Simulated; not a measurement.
Species: F V. Configuration: [He] 2s2 2p1.

Method: non-relativistic Kohn-Sham, PW91, spin-polarised, spherical densities, point nucleus; open shells are filled with parallel spins first; computed with a radial shooting solver on a logarithmic mesh with Libxc functionals.

Energy parts (Ry):
total: -184.44932
kinetic: 184.19107
electron-nucleus: -403.29452
Hartree: 50.02387
exchange-correlation: -15.36975

Orbitals (lengths in bohr, moments of r in powers of bohr; r(max) is where P^2 peaks):
orbital  occ.  eigenvalue (Ry)  r(max)     <r>    <r^2>
1s up       1        -57.14618  0.1146  0.1762  0.04183
1s down     1        -57.04059  0.1145  0.1758  0.04166
2s up       1         -8.68474  0.6967  0.8358   0.8222
2s down     1         -8.43416  0.7012  0.8445   0.8404
2p up       1         -7.42877  0.5936  0.7678   0.7216
2p down     0         -7.15723  0.5998  0.7790   0.7448

The highest occupied level is 2p up at -101.07 eV. Virial ratio -V/T = 2.00140. The spin density at the nucleus is -0.0772 e/bohr^3 (1s -0.5523, 2s 0.4751), a Fermi contact field of -4.05 T. The electron density at the nucleus is 461.9 e/bohr^3. Summed over all electrons, <r^2> = 2.468 bohr^2, which gives a Langevin (diamagnetic) susceptibility term of -1.95 x 10^-6 cm^3/mol.

Cost: the run behind this took 0.07 s (wall time) on one thread (processor not recorded).
